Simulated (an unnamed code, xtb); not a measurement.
One start relaxed at several levels (xtb for GFN2-xTB, else the unnamed code in def2-TZVP; the unnamed code runs restricted): [Al(OSiH3)2]+ (intended: SMILES [SiH3][O][Al+][O][SiH3]), bond Si8-H9 stretched by 0.5 A.

```xyz
11

Al     0.0145     0.0567     0.0203
O      0.1937    -0.3503     1.5703
Si     0.3531    -0.7929     3.2608
H      1.6242    -0.1588     3.5945
H      0.3535    -2.2463     3.1509
H     -0.8455    -0.1830     3.8262
O     -0.1745     0.4410    -1.5315
Si    -0.3999     0.8606    -3.2179
H      0.3602    -0.7266    -4.0866
H      0.3750     2.0959    -3.3246
H     -1.8541     1.0039    -3.2626
```
Charge +1, spin multiplicity 1.

Bonds are judged by distance (1.2 times the sum of covalent radii, 1.32 for bridging hydrogen, 1.5 where pieces are held stiffly; atoms across a flat four-ring of two O, N, S or halogen bridges, and doubly bridged s-block atoms, are not joined).

```
level                                                        first stationary point  lowering from it (kcal/mol)  final structure  point group  Al–O bonds (Å)  O–Si bonds (Å)  Si–H bonds (Å)  lowest mode (cm⁻¹)  rough cost (core-s, shared machine)
------------  ---------------------------------------------------------------------  ---------------------------  ---------------  -----------  --------------  --------------  --------------  ------------------  -----------------------------------
GFN2-xTB      very flat minimum (lowest mode 9i cm⁻¹; its symmetry is not resolved)                          0.0       same bonds           D3           1.611           1.751           1.460                  9i                                    -
PBE            very flat minimum (lowest mode 5 cm⁻¹; its symmetry is not resolved)                          0.0       same bonds           D3           1.621           1.714           1.485                   5                                  300
B3LYP (VWN5)  very flat minimum (lowest mode 8i cm⁻¹; its symmetry is not resolved)                          0.0       same bonds           D3           1.611               …               …                  8i                                  700
```

Problem. Estimate the withheld B3LYP (VWN5) entries.

Solution. 
- B3LYP (VWN5), O–Si bonds (Å): 1.704
- B3LYP (VWN5), Si–H bonds (Å): 1.472
